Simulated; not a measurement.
Isolated molecules relaxed with PBE0-D4/def2-TZVP; ΔE leaves out vibrations. CCSD(T)/CBS adds triple-zeta CCSD(T) − MP2 to the extrapolated MP2 energy (def2 sets, frozen cores). This one scheme is used for every species. DFT in def2-TZVPP. B3LYP here is the variant with VWN-RPA as its local correlation; programs differ in this. Each species was taken in one conformer, which may not be the lowest.

Consider the redistribution: `N[Si](F)(F)F` + `N[SiH2]CBS` → `N[SiH2]C[Si](N)(F)F` + `FBS`.

```tsv
level	ΔE (kJ/mol)	difference from CCSD(T)/CBS
PBE-D4	13.1	-13.2
r2SCAN-D4	21.4	-4.9
B3LYP-D4	16.6	-9.7
ωB97X-V	16.6	-9.7
ωB97M-V	16.7	-9.6
PBE	15.7	-10.6
r2SCAN	22.2	-4.1
B3LYP	20.6	-5.7
HF/def2-TZVPP	28.2	1.9
SCS-MP2/def2-TZVPP	25.9	-0.4
CCSD/def2-TZVPP	24.5	-1.8
CCSD(T)/def2-TZVPP	23.1	-3.2
HF/def2-QZVPP	31.2	4.9
SCS-MP2/def2-QZVPP	28.7	2.4
MP2/CBS(def2)	29.8	3.5
CCSD/CBS(def2)	27.6	1.3
CCSD(T)/CBS	26.3	0
```

Largest T1 diagnostic among the species: 0.014.

The D4 term adds −4.0 kJ/mol with B3LYP and −2.3 kJ/mol with PBE0; it sums over pairs of atoms, weighted by their polarisabilities, and B3LYP, whose exchange is more repulsive, gets the larger term. From PBE to PBE0 (25 % exact exchange), in def2-TZVPP and without D4, ΔE moves by +4.3 kJ/mol.

CCSD(T)/CBS has its own doubt, a few kJ/mol and more with outer-core shells, so smaller differences from it don't rank the levels.

Wall-clock times of runs on species here (5 to 15 atoms): PBE0-D4/def2-TZVPP single point (4 runs), 0.65 to 3.5 s each on 2 to 4 threads, plus one NVIDIA H100 GPU for one of the runs; CCSD(T)/def2-QZVPP single point (2 runs), 52 s to 3.1 min each on 2 threads, plus one NVIDIA H100 GPU for one of the runs. They ran on AMD EPYC 7R13 or AMD EPYC 9R45 (where recorded). Some hosts and some GPUs were shared, so the times are rough. The program was a development build.
